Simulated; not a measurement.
Reactions of CH2BrFO2Si (`O=CO[SiH](F)Br`).

Computed with an electronic-structure code on PBE0-D4/def2-TZVP structures; ΔE is electronic, products minus reactants. CCSD(T)/CBS is the MP2 limit (def2-TZVPP, def2-QZVPP) plus CCSD(T) − MP2 in def2-TZVPP, frozen cores. This one scheme is used for every species. Functionals use def2-TZVPP. For Br outer-core shells are correlated without core-valence functions, which leaves a few kJ/mol of doubt a bond. Scalar relativity is left out up to krypton. Each species was taken in one conformer, which may not be the lowest. Close contacts that the SMILES don't draw, and that count in the energies: Br···B 2.66 Å in `B[SiH](F)Br`.

```tsv
reaction	ωB97M-V (kJ/mol)	CCSD/CBS(def2) (kJ/mol)	B2PLYP (kJ/mol)	HF/CBS(def2) (kJ/mol)
`O=CO[SiH](F)Br` + `CNCO` → `CN[SiH](F)Br` + `O=COCO`	14	19	16	23
`O=CO[SiH](F)Br` + `C=CCS` → `C=C[SiH](F)Br` + `O=COCS`	127	134	128	136
`O=CO[SiH](F)Br` + `F[SiH3]` → `F[SiH2][SiH](F)Br` + `O=CO`	111	112	109	127
`O=CO[SiH](F)Br` + `CCCOC` → `CC[SiH](F)Br` + `COCOC=O`	104	113	107	116
`O=CO[SiH](F)Br` + `CB(C)N` → `N[SiH](F)Br` + `CB(C)OC=O`	39	40	41	35
`O=CO[SiH](F)Br` + BH₃ → `B[SiH](F)Br` + `O=CO`	109	117	110	148
```

Problem. Give the CCSD(T)/CBS values in the same order. (An estimate is asked.)

Solution. The calculation gave: 17, 132, 110, 111, 41, 112 kJ/mol.

Largest T1 diagnostic: 0.016, for `O=CO`.

Wall-clock times of runs on species here (4 to 15 atoms): PBE0-D4/def2-TZVPP single point (18 runs), 0.45 to 6.5 s each on 2 to 4 threads; PBE0-D4/def2-TZVP vibrational analysis (15 runs), 3.5 s to 4.2 min each on 2 to 4 threads, plus one NVIDIA H100 GPU for one of the runs. They ran on various AMD EPYC, Arm Neoverse and Intel Xeon processors (where recorded). Some hosts and some GPUs were shared, and the program was a development build.
